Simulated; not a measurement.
Results of a calculation; reference values are marked as such.
Es80+, configuration [Ar] 3d1. Level of theory: scalar-relativistic Kohn-Sham, PBEsol, spin-unpolarised, spherical densities, finite nucleus; Fermi nuclear charge, rms radius 5.85 fm (estimated from 0.836 A^(1/3) + 0.57 fm) (a radial shooting solver on a logarithmic mesh with Libxc functionals).

Radial electron density D(r) = 4 pi r^2 rho(r):

r (bohr)  D(r) (e/bohr)
0.001452          49.93
0.001637          56.82
0.001831          63.83
0.002064          71.90
0.002309          79.92
0.002603          88.91
0.002935          98.15
0.003283          106.8
0.003701          115.9
0.00414           123.9
0.004668          131.6
0.005221          137.6
0.005886          142.5
0.006637          145.4
0.007423          146.2
0.00837           144.9
0.009362          142.0
0.01056           137.5
0.01181           132.8
0.01331           128.4
0.01501           125.8
0.01679           126.4
0.01893           130.9
0.02117           138.9
0.02387           150.9
0.0267            163.6
0.0301            175.7
0.03394           183.0
0.03796           182.5
0.0428            172.5
0.04788           155.0
0.05398           130.7
0.06038           107.7
0.06808           88.58
0.07676           79.16
0.08585           79.38
0.0968            85.37
0.1083            90.46
0.1221            89.33
0.1365            79.68
0.154             61.87
0.1736            41.35
0.1942            24.48
0.2189            11.75
0.2448            4.961
0.2761            1.600
0.3088           0.4485
0.3482          0.08880
0.3925          0.01308
0.4391         0.001625
0.495         0.0001218

D(r) has 3 maxima, at r = 0.00736, 0.0356, 0.114 bohr, and minima at 0.0156, 0.0805 bohr, inside which lie 1.84, 10.50 electrons.

Time and hardware: the run behind this took 0.07 s on one thread of Arm Neoverse V2. The host was shared, so the time is rough.
